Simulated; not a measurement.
`C#[C][InH][Cl]` + `O=CO` → `C#COC=O` + `[Cl][InH2]`  (substitution at a C–In bond)

Calculated with an electronic-structure code (gas phase, PBE0-D4/def2-TZVP geometries, no zero-point term in ΔE). CCSD(T)/CBS adds triple-zeta CCSD(T) − MP2 to the extrapolated MP2 energy (def2 sets, frozen cores). This one scheme is used for every species. DFT in def2-TZVPP. def2 core potentials past Kr. For In outer-core shells are correlated without core-valence functions, which leaves a few kJ/mol of doubt a bond. Each species was taken in one conformer, which may not be the lowest.

| level | ΔE (kcal/mol) | difference from CCSD(T)/CBS |
| --- | --- | --- |
| PBE0-D4 | 32.1 | -5.0 |
| ωB97X-V | 33.4 | -3.7 |
| PBE0 | 32.1 | -5.0 |
| r2SCANh | 32.8 | -4.3 |
| CAM-B3LYP | 32.0 | -5.1 |
| LC-ωPBE | 32.9 | -4.2 |
| MP2/def2-SVP | 34.0 | -3.1 |
| MP2/def2-TZVPP | 38.6 | 1.5 |
| CCSD(T)/def2-QZVPP | 37.0 | -0.1 |
| CCSD/CBS(def2) | 36.9 | -0.2 |
| CCSD(T)/CBS | 37.1 | 0 |

Largest T1 diagnostic among the species: 0.016.

At CCSD(T), def2-SVP lies −4.4 kcal/mol from the extrapolated value and def2-TZVPP −0.0 kcal/mol. From PBE to PBE0 (25 % exact exchange), in def2-TZVPP and without D4, ΔE moves by +1.8 kcal/mol.

CCSD(T)/CBS has its own doubt, a few kJ/mol and more with outer-core shells, so smaller differences from it don't rank the levels.

Wall times of runs on species here (4 to 7 atoms): LC-wPBE/def2-TZVPP single point (4 runs), 0.8 to 4.8 s each; PBE0-D4/def2-TZVP vibrational analysis (3 runs), 5.5 s to 1.9 min each. They ran on 2 to 4 threads of various AMD EPYC and Arm Neoverse processors (where recorded). Some hosts were shared with other jobs. The program was a development build.
